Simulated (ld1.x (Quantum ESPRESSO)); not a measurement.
# Scattering properties, TM potential for No (Z = 102)

* Element: No
* Generator: ld1.x (Quantum ESPRESSO) 7.5
* Type: norm-conserving Troullier–Martins (Kleinman–Bylander form)
* Functional: PBE
* Relativity: scalar-relativistic
* Frozen core: [Rn]
* Valence charge: 16
* Reference configuration: 5f13 6d0 7s0 7p0 (charge +3)
* Partial waves: 7s (bound, empty): rc 2.25 bohr; 7p (bound, empty): rc 3.25 bohr; 6d (bound, empty): rc 3.30 bohr; 5f (bound): rc 0.95 bohr
* Local potential: all-electron potential smoothed inside 2.30 bohr (lloc = -1)
* Core correction: none

The phase is arctan(r·u′/u) with u = r·R(r), unwrapped; energies in Ry, scanned from -5 to 5 Ry. A pole is an energy at which the radial function vanishes at the test radius. The pseudo phase is shifted by a multiple of π to meet the all-electron one at the reference energy, and phase errors are pseudo minus all-electron; the curves can meet again beyond the range given. Levels narrower than the energy grid can be missing from the lists of poles.

```
channel  radius (bohr)  reference energy (Ry)  poles, all-electron       poles, pseudo  unbroken range about the reference energy with phases within 0.05 rad  phase error 1 Ry above the reference energy (rad)
      s           3.60                  -1.85          -1.24, 3.50  -3.96, -1.24, 2.58                                                            -3.9 to 0.3                                             -0.000
      p           3.60                  -1.28          -4.00, 0.07   -1.98, 0.05, 3.84                                                            -1.8 to 1.1                                             +0.000
      d           3.60                  -1.74          -1.52, 2.04         -1.52, 2.04                                                              below 4.2                                             +0.001
      f           3.60                  -2.70    -2.69, 0.72, 4.90         -2.69, 0.86                                       not even at the reference energy                                             +0.001
```

Note: ghost states, extra bound levels that the all-electron valence spectrum of the same l lacks: s at -54.1 eV, p at -27.2 eV. A true bound ghost makes a file unfit for plane-wave use.

Phases in the d channel:

```json
{"E (Ry)": "-5.00", "all-electron": "1.422", "pseudo": "1.422"}
{"E (Ry)": "-4.74", "all-electron": "1.416", "pseudo": "1.416"}
{"E (Ry)": "-4.48", "all-electron": "1.409", "pseudo": "1.409"}
{"E (Ry)": "-4.22", "all-electron": "1.401", "pseudo": "1.401"}
{"E (Ry)": "-3.96", "all-electron": "1.392", "pseudo": "1.392"}
{"E (Ry)": "-3.70", "all-electron": "1.381", "pseudo": "1.381"}
{"E (Ry)": "-3.44", "all-electron": "1.367", "pseudo": "1.367"}
{"E (Ry)": "-3.18", "all-electron": "1.350", "pseudo": "1.350"}
{"E (Ry)": "-2.92", "all-electron": "1.326", "pseudo": "1.326"}
{"E (Ry)": "-2.66", "all-electron": "1.290", "pseudo": "1.290"}
{"E (Ry)": "-2.40", "all-electron": "1.227", "pseudo": "1.227"}
{"E (Ry)": "-2.14", "all-electron": "1.069", "pseudo": "1.069"}
{"E (Ry)": "-1.88", "all-electron": "-0.047", "pseudo": "-0.047"}
{"E (Ry)": "-1.62", "all-electron": "-1.464", "pseudo": "-1.464"}
{"E (Ry)": "-1.36", "all-electron": "-1.661", "pseudo": "-1.661"}
{"E (Ry)": "-1.10", "all-electron": "-1.757", "pseudo": "-1.757"}
{"E (Ry)": "-0.84", "all-electron": "-1.844", "pseudo": "-1.843"}
{"E (Ry)": "-0.58", "all-electron": "-1.960", "pseudo": "-1.959"}
{"E (Ry)": "-0.32", "all-electron": "-2.174", "pseudo": "-2.171"}
{"E (Ry)": "-0.06", "all-electron": "-2.709", "pseudo": "-2.700"}
{"E (Ry)": "0.20", "all-electron": "-3.700", "pseudo": "-3.690"}
{"E (Ry)": "0.46", "all-electron": "-4.229", "pseudo": "-4.225"}
{"E (Ry)": "0.72", "all-electron": "-4.436", "pseudo": "-4.434"}
{"E (Ry)": "0.98", "all-electron": "-4.540", "pseudo": "-4.539"}
{"E (Ry)": "1.24", "all-electron": "-4.604", "pseudo": "-4.603"}
{"E (Ry)": "1.50", "all-electron": "-4.648", "pseudo": "-4.647"}
{"E (Ry)": "1.76", "all-electron": "-4.682", "pseudo": "-4.681"}
{"E (Ry)": "2.02", "all-electron": "-4.710", "pseudo": "-4.710"}
{"E (Ry)": "2.28", "all-electron": "-4.735", "pseudo": "-4.735"}
{"E (Ry)": "2.54", "all-electron": "-4.759", "pseudo": "-4.760"}
{"E (Ry)": "2.80", "all-electron": "-4.784", "pseudo": "-4.785"}
{"E (Ry)": "3.06", "all-electron": "-4.811", "pseudo": "-4.813"}
{"E (Ry)": "3.32", "all-electron": "-4.844", "pseudo": "-4.847"}
{"E (Ry)": "3.58", "all-electron": "-4.888", "pseudo": "-4.893"}
{"E (Ry)": "3.84", "all-electron": "-4.952", "pseudo": "-4.964"}
{"E (Ry)": "4.10", "all-electron": "-5.063", "pseudo": "-5.095"}
{"E (Ry)": "4.36", "all-electron": "-5.316", "pseudo": "-5.428"}
{"E (Ry)": "4.62", "all-electron": "-6.094", "pseudo": "-6.460"}
{"E (Ry)": "4.88", "all-electron": "-7.114", "pseudo": "-7.285"}
```

Timing: the run behind this took 8.3 s of wall time on one thread (processor not recorded).
